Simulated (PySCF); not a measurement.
C₄H₆F₂, SMILES C=C(C)C(F)F.

Geometry optimised at PBE0-D3(BJ)/def2-SVP. The values are those of a single conformer.

Vertical ionisation energy (IE) and electron affinity (EA) in eV. Rows of orbital energies are one-electron estimates. Where ΔSCF, EOM or ADC give a negative EA the extra electron is unbound and the value depends on the basis.

```
level                                           IE    EA
--------------------------------------------  ----  ----
−ε(HOMO), −ε(LUMO), r2SCAN/def2-TZVP (PySCF)  6.88  1.06
−ε(HOMO), −ε(LUMO), PBE/def2-TZVP (PySCF)     6.67  1.29
```
